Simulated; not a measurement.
Neutral darmstadtium inside a hard spherical wall (all orbitals vanish at R), configuration held at [Rn] 5f14 6d9 7s1 and not refilled when levels cross. Method: scalar-relativistic Kohn-Sham, LDA (Slater exchange, VWN5 correlation), spin-polarised, spherical densities, point nucleus; open shells are filled with parallel spins first (spin-orbit coupling, left out, can overturn this in heavy ions); computed with a radial shooting solver on a logarithmic mesh with Libxc functionals. Eigenvalues in eV for spin up, with the zero of energy where the potential of the charges vanishes at infinity; a dash marks a level that is unbound or too diffuse for the functional's potential to be trusted. A positive occupied level is held by the wall or, in an anion where self-interaction has pushed it up, behind a barrier. The pressure on the wall is -dE/dV.

R (bohr),E (hartree),kinetic (hartree),e(5f),e(6p),e(7s),e(6d),"e(7p, empty)","e(7d, empty)",pressure (GPa)
free,-44780.0499,59283.174,-55.790,-53.161,-8.758,-6.278,-1.134,-,0
10,-44780.0498,59283.175,-55.783,-53.155,-8.753,-6.272,-1.025,3.067,0.00212
8,-44780.0488,59283.186,-55.715,-53.089,-8.702,-6.214,-0.701,4.922,0.0578
3.5,-44779.0762,59288.158,-44.483,-42.953,3.261,3.621,21.758,49.041,317
3,-44777.6853,59294.304,-36.172,-35.825,15.318,11.820,41.269,78.273,1140
2,-44759.9785,59367.354,12.826,10.128,121.83,73.168,189.56,265.94,29600
1.5,-44697.7511,59602.642,100.50,120.43,380.66,219.16,506.61,626.28,271000

Run times: 7 timed runs behind this needed 0.31 to 0.41 s of wall time each (median 0.38 s), on one thread (processor not recorded).
